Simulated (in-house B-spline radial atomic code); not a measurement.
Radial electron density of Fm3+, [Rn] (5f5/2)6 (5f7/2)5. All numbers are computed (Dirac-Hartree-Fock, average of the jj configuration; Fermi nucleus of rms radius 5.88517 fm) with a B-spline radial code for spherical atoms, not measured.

Columns: r (bohr), 4πr²n(r) (electrons per bohr), bar.

```
  0.0002     4.17 #
0.000249    5.775 #
0.000309    7.875 ##
0.000385    10.69 ##
0.000479    14.37 ###
0.000595    19.11 ####
 0.00074    25.23 ######
0.000921    33.04 #######
 0.00115    42.98 ##########
 0.00142    54.53 ############
 0.00177    68.91 ###############
  0.0022     85.3 ###################
 0.00274    103.5 #######################
 0.00341    122.3 ###########################
 0.00424    139.8 ###############################
 0.00527    153.9 ##################################
 0.00656    162.2 ####################################
 0.00816    162.9 ####################################
  0.0101    156.7 ###################################
  0.0126      147 #################################
  0.0157    141.2 ###############################
  0.0195    146.7 #################################
  0.0243    165.3 #####################################
  0.0302    187.7 ##########################################
  0.0376    197.6 ############################################
  0.0467    185.5 #########################################
  0.0581      165 #####################################
  0.0723    164.1 #####################################
  0.0899    186.3 #########################################
   0.112    193.9 ###########################################
   0.139    161.6 ####################################
   0.173    128.5 #############################
   0.215    136.2 ##############################
   0.268    145.6 ################################
   0.333    110.5 #########################
   0.414    65.89 ###############
   0.515    51.87 ############
    0.64    49.96 ###########
   0.797    39.15 #########
   0.991    26.39 ######
    1.23    17.53 ####
    1.53    10.56 ##
    1.91    4.911 #
    2.37    1.661 
    2.95   0.3629 
    3.67  0.04741 
    4.56 0.003338 
    5.67 0.0001083
```

On this grid the curve has 4 maxima, near 0.00816, 0.0376, 0.112, 0.268 bohr.

The 5f7/2 radial function P(r) = rR(r), positive near the nucleus, with its small component Q(r) (sign convention: Q ≈ (P' + κP/r)/2c):

```tsv
r (bohr)	P	Q
0.0195	0.002185	-0.0001875
0.0302	0.009587	-0.0008
0.0467	0.03708	-0.002982
0.0723	0.1206	-0.009271
0.112	0.3032	-0.02216
0.173	0.5163	-0.03646
0.268	0.4405	-0.03492
0.414	-0.1883	-0.01003
0.64	-0.9129	0.01467
0.991	-0.9952	0.01685
1.53	-0.5922	0.008113
2.37	-0.2156	0.002302
3.67	-0.04089	0.0003595
5.67	-0.002623	2.034e-05
```

Run time: the calculation behind this took 1.9 s (wall time) on one thread (processor not recorded).
